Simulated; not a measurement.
The numbers below are computed, except where a source is named.
Spin polarisation of the 5f9 shell in Cf3+. Start: [Rn] 5f(up 4.5, down 4.5); electrons of 5f are moved from spin down to spin up, other shells keep equal spins. Level of theory: non-relativistic Kohn-Sham, PBE, spin-polarised, spherical densities, point nucleus (a radial shooting solver on a logarithmic mesh with Libxc functionals).

| moment (Bohr magnetons) | E - E(0) (eV) | e(5f up) (eV) | e(5f down) (eV) | 6p down minus up (eV) |
|---|---|---|---|---|
| 0 | 0.000 | -40.611 | -40.611 | 0.000 |
| 1 | -0.160 | -40.922 | -40.284 | 0.302 |
| 2 | -0.639 | -41.217 | -39.939 | 0.604 |
| 3 | -1.438 | -41.496 | -39.577 | 0.907 |
| 4 | -2.557 | -41.759 | -39.197 | 1.211 |
| 5 | -3.999 | -42.006 | -38.799 | 1.518 |

At moment 5 the spin-polarisation energy is -3.999 eV and the 5f exchange splitting 3.207 eV, that is 0.641 eV per Bohr magneton; E = -I m^2/4 would give I = 0.640 eV.

Cost: 6 timed runs behind this needed 0.33 to 0.35 s of wall time each (median 0.35 s), on one thread (processor not recorded).
